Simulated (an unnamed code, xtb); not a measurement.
One start relaxed at several levels (xtb for GFN2-xTB, else the unnamed code in def2-TZVP; the unnamed code runs unrestricted): C5H11Si (intended: SMILES C=[C][Si](C)(C)C), reference geometry (rough xTB geometry).

```xyz
17

C     -2.0024     1.6990    -1.2021
C     -1.2949     0.8771    -0.5004
Si     0.1069    -0.1342     0.1214
C      0.8306     0.7401     1.6529
C     -0.5641    -1.8569     0.5950
C      1.4815    -0.3649    -1.1962
H     -3.0444     1.9125    -0.9814
H     -1.6234     2.2402    -2.0692
H      1.7385     0.2516     1.9941
H      0.1250     0.7355     2.4775
H      1.0756     1.7748     1.4368
H     -1.3223    -1.7853     1.3686
H     -1.0156    -2.3489    -0.2613
H      0.2257    -2.5034     0.9664
H      1.7670     0.5854    -1.6368
H      2.3739    -0.8109    -0.7657
H      1.1426    -1.0118    -1.9999
```
Charge 0, spin multiplicity 2.

Bonds are judged by distance (1.2 times the sum of covalent radii, 1.32 for bridging hydrogen, 1.5 where pieces are held stiffly; atoms across a flat four-ring of two O, N, S or halogen bridges, and doubly bridged s-block atoms, are not joined).

The multiplicity alone is fixed; the levels may sit in different spatial states.

| level | first stationary point | lowering from it (kcal/mol) | final structure | point group | C–C bonds (Å) | C–Si bonds (Å) | C–H bonds (Å) | lowest mode (cm⁻¹) | rough cost (core-s, shared machine) |
|---|---|---|---|---|---|---|---|---|---|
| GFN2-xTB | minimum | 0.0 | same bonds | Cs | 1.292 | 1.840 to 1.919 | 1.085 to 1.090 | 55 | - |
| PBE-D3(BJ) | minimum | 0.0 | same bonds | Cs | 1.310 | 1.832 to 1.890 | 1.099 to 1.103 | 65 | 1000 |

GFN2-xTB: This xTB method has no spin polarisation; the multiplicity only sets the occupations.
PBE-D3(BJ): At the end point <S²> = 0.76.
